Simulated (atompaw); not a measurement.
Which change was made? (Po, PAW (atompaw))

atompaw 4.2.0.5 input, output lines left out:

```
Po 84
GGA-PBE loggrid 2001 logderivrange -3 5 201
6 6 5 4 0 0
6 1 4
0 0 0
c
c
c
c
c
v
c
c
c
c
v
c
c
c
c
1
2.15 2.10 1.85 2.10
y
3
n
y
0.3
n
custom polynom vanderbiltortho sinc
2 0 vpsmatchnc
2.15
1.90
2.15
2.15
```

Cutoffs, loose and tight: the cutoffs (Ry, on a coarse ladder) from which the occupation-weighted sum of valence levels, in a spherical-Bessel basis at the reference potential, stays within 10 and 1 mRy of its value at 400 Ry. They see the waves, projectors and local potential, not the compensation charge or the core.

The base gives: outcome: generated; cutoff, loose: 15 Ry; cutoff, tight: 30 Ry; bound ghosts: p, s.

**Question.** After one change the result is: outcome: generated; cutoff, loose: 15 Ry; cutoff, tight: 25 Ry; bound ghosts: s, p. Which change was it?
A. scalar-relativistic
B. local potential bessel scheme, radius 1.85 bohr
C. local potential vpsmatchnc scheme with l = 2 at 0 Ry, radius 0.90 bohr

**Answer.** A. The others give: local potential vpsmatchnc scheme with l = 2 at 0 Ry, radius 0.90 bohr → outcome: generated; cutoff, loose: 15 Ry; cutoff, tight: 25 Ry; bound ghosts: s, p, d | local potential bessel scheme, radius 1.85 bohr → outcome: generated; cutoff, loose: 12 Ry; cutoff, tight: 25 Ry; bound ghosts: p, d.

Time and hardware: 4 timed runs behind this needed 0.7 to 9.2 s of wall time each, on one thread (processor not recorded).
